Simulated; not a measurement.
All-electron atom: Tl3+ in [Xe] 4f14 5d10.

Method: scalar-relativistic Kohn-Sham, PBE, spin-unpolarised, spherical densities, finite nucleus; Fermi nuclear charge, rms radius 5.4759 fm; computed with a radial shooting solver on a logarithmic mesh with Libxc functionals.

Energy parts (eV):
total: -550721.26
kinetic: 619891.65
electron-nucleus: -1370815.28
Hartree: 210473.76
exchange-correlation: -10271.38

Orbitals (lengths in bohr, moments of r in powers of bohr; <r^-3> diverges for s and p1/2):
orbital  occ.  eigenvalue (eV)      <r^2>      <r>   <1/r>  <r^-3>
1s          2        -85610.33  0.0003690  0.01632   99.38       -
2s          2        -15268.21   0.005606  0.06876   23.33       -
2p          6        -13141.21   0.004755  0.06235   20.59   28140
3s          2        -3666.882    0.03608   0.1776   8.650       -
3p          6        -3054.329    0.03727   0.1793   7.850    6497
3d         10        -2418.320    0.03088   0.1624   7.374   795.2
4s          2        -841.2225     0.1731   0.3917   3.719       -
4p          6        -640.3309     0.1981   0.4176   3.349    1586
4d         10        -404.4414     0.2232   0.4397   3.008   171.0
4f         14        -143.4306     0.2628   0.4676   2.605   34.16
5s          2        -160.2550     0.8627   0.8773   1.550       -
5p          6        -105.4639      1.142    1.006   1.322   285.2
5d         10         -44.3188      2.079    1.340  0.9736   19.12

The highest occupied level is 5d at -44.319 eV. For comparison, the ionisation energy in NIST's Atomic Spectra Database is 51.14 eV (measured). In exact Kohn-Sham theory the highest level is minus the ionisation energy, but local and semilocal functionals leave it too shallow, through self-interaction and a potential that decays too fast; potentials with the right tail come closer.

Beside tabulated values, note that scalar-relativistic runs lack spin-orbit coupling.

Time and hardware: the run behind this took 0.15 s (wall time) on one thread (processor not recorded).
